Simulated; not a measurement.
Results of a calculation; reference values are marked as such.
Tl9+, 72 electrons, occupied as [Xe] 4f14 5d4.

Level of theory: Dirac Kohn-Sham, PBEsol, spin-unpolarised, spherical densities, finite nucleus; open shells are shared between the two j in proportion to 2j + 1; Fermi nuclear charge, rms radius 5.4759 fm (a radial shooting solver on a logarithmic mesh with Libxc functionals).

Energy parts (hartree):
total: -20255.3913
kinetic: 23451.9652
electron-nucleus: -50779.4208
Hartree: 7443.0042
exchange-correlation: -370.9399

Orbitals (lengths in bohr, moments of r in powers of bohr):
| orbital | occ. | eigenvalue (hartree) | <1/r> | small-component weight |
|---|---|---|---|---|
| 1s1/2 | 2 | -3144.043 | 99.33 | 9.51e-02 |
| 2s1/2 | 2 | -563.9303 | 24.52 | 2.19e-02 |
| 2p1/2 | 2 | -541.7994 | 24.48 | 2.20e-02 |
| 2p3/2 | 4 | -465.9363 | 19.69 | 1.94e-02 |
| 3s1/2 | 2 | -138.7440 | 8.995 | 7.35e-03 |
| 3p1/2 | 2 | -128.7116 | 8.912 | 7.30e-03 |
| 3p3/2 | 4 | -111.8432 | 7.658 | 6.55e-03 |
| 3d3/2 | 4 | -95.19997 | 7.558 | 6.44e-03 |
| 3d5/2 | 6 | -91.59493 | 7.277 | 6.24e-03 |
| 4s1/2 | 2 | -35.16000 | 3.819 | 2.52e-03 |
| 4p1/2 | 2 | -30.82805 | 3.711 | 2.43e-03 |
| 4p3/2 | 4 | -26.71775 | 3.276 | 2.14e-03 |
| 4d3/2 | 4 | -19.62429 | 3.079 | 1.94e-03 |
| 4d5/2 | 6 | -18.85602 | 2.980 | 1.86e-03 |
| 4f5/2 | 6 | -9.68570 | 2.638 | 1.51e-03 |
| 4f7/2 | 8 | -9.51476 | 2.600 | 1.48e-03 |
| 5s1/2 | 2 | -10.02771 | 1.613 | 7.01e-04 |
| 5p1/2 | 2 | -8.51899 | 1.506 | 6.27e-04 |
| 5p3/2 | 4 | -7.69173 | 1.361 | 5.49e-04 |
| 5d3/2 | 1.6 | -5.46765 | 1.155 | 4.13e-04 |
| 5d5/2 | 2.4 | -5.34541 | 1.126 | 3.98e-04 |
| 6s1/2 | 0 | -4.24183 | 0.7782 | 2.29e-04 |
| 6p1/2 | 0 | -3.72336 | 0.7204 | 2.04e-04 |
| 6p3/2 | 0 | -3.49531 | 0.6719 | 1.87e-04 |

The highest occupied level is 5d5/2 at -145.46 eV. The density falls to 0.001 e/bohr^3 at r = 2.46 bohr. The electron density at the nucleus is 2.519e+06 e/bohr^3. For comparison, the ionisation energy in NIST's Atomic Spectra Database is 158 eV (theoretical). In exact Kohn-Sham theory the highest level is minus the ionisation energy, but local and semilocal functionals leave it too shallow, through self-interaction and a potential that decays too fast; potentials with the right tail come closer.

Beside tabulated values, note that spin-unpolarised runs miss the spin-polarisation part of the exchange energy of open shells.

Timing: the run behind this needed 0.16 s of wall time on one thread (processor not recorded).
